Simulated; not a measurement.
Th7+, 83 electrons, occupied as [Hg] 6p3. All-electron calculation, Dirac Kohn-Sham, PBE, spin-unpolarised, spherical densities, finite nucleus; open shells fill j = l - 1/2 first; Fermi nuclear charge, rms radius 5.7848 fm. Program: a radial shooting solver on a logarithmic mesh with Libxc functionals.

Unscreened Slater integrals over Kohn-Sham orbitals (eV). Large and small components are both included.

| integral | value |
|---|---|
| F0(6p3/2,6p3/2) | 14.044 |
| F2(6p3/2,6p3/2) | 7.7707 |
| F0(6p3/2,6p1/2) | 14.644 |
| G2(6p3/2,6p1/2) | 7.7303 |
| F0(6p3/2,6s1/2) | 15.120 |
| G1(6p3/2,6s1/2) | 9.3081 |
| F0(6p3/2,5d5/2) | 16.849 |
| F2(6p3/2,5d5/2) | 6.0165 |
| G1(6p3/2,5d5/2) | 1.8157 |
| G3(6p3/2,5d5/2) | 1.7772 |
| F0(6p1/2,6p1/2) | 15.381 |
| F0(6p1/2,6s1/2) | 15.975 |
| G1(6p1/2,6s1/2) | 11.064 |
| F0(6p1/2,5d5/2) | 18.164 |
| G3(6p1/2,5d5/2) | 2.5239 |
| F0(6s1/2,6s1/2) | 16.676 |
| F0(6s1/2,5d5/2) | 19.360 |
| G2(6s1/2,5d5/2) | 3.6770 |
| F0(5d5/2,5d5/2) | 26.227 |
| F2(5d5/2,5d5/2) | 13.946 |
| F4(5d5/2,5d5/2) | 9.5004 |

The run behind this took 0.24 s of wall time on one thread (processor not recorded).
